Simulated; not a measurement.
`N[SiH](F)[CH2][AlH2]` + `CBr` → `[AlH2][CH2]CBr` + `N[SiH2]F`  (formal exchange of groups at a C–Si bond)

Program: an electronic-structure code. Geometries: PBE0-D4/def2-TZVP. ΔE: electronic, gas phase. CCSD(T)/CBS is the MP2 limit (def2-TZVPP, def2-QZVPP) plus CCSD(T) − MP2 in def2-TZVPP, frozen cores. DFT in def2-TZVPP. For Br outer-core shells are correlated without core-valence functions, which leaves a few kJ/mol of doubt a bond. Scalar relativity is left out up to krypton. Each species was taken in one conformer, which may not be the lowest. Close contacts that the SMILES don't draw, and that count in the energies: Al···F 2.03 Å in `N[SiH](F)[CH2][AlH2]`.

```json
{"level": "ωB97M-V", "ΔE (kJ/mol)": "94.8"}
{"level": "MP2/def2-TZVPP", "ΔE (kJ/mol)": "87.1"}
```

What does CCSD(T)/CBS give? (An estimate is asked.)

The calculation gave: +87.4 kJ/mol. The listed levels differ from it by 7.4, -0.3 kJ/mol.

Largest T1 diagnostic among the species: 0.011.

The D4 term adds +4.5 kJ/mol with B3LYP and +2.5 kJ/mol with PBE0; it sums over pairs of atoms, weighted by their polarisabilities, and B3LYP, whose exchange is more repulsive, gets the larger term. In def2-TZVPP, CCSD(T) changes the Hartree–Fock value by +15.3 kJ/mol (the triples alone add +2.0 kJ/mol) and MP2 changes it by +15.6 kJ/mol.

B3LYP here is the variant with VWN-RPA as its local correlation; programs differ in this.

CCSD(T)/CBS has its own doubt, a few kJ/mol and more with outer-core shells, so smaller differences from it don't rank the levels.

Wall times of runs on species here (5 to 12 atoms): PBE0-D4/def2-TZVPP single point (4 runs), 1.2 to 1.8 s each on 2 to 4 threads; B97M-V/def2-TZVPP single point (2 runs), 4.9 to 5.5 s each on 2 threads; PBE0-D4/def2-TZVP relaxation (4 runs), 9 to 16 s each on 2 to 4 threads; PBE0-D4/def2-TZVP vibrational analysis (2 runs), 26 to 43 s each on 2 threads. The processor was AMD EPYC 9R45 (where recorded). Some hosts were shared, so the times are rough. The program was a development build.
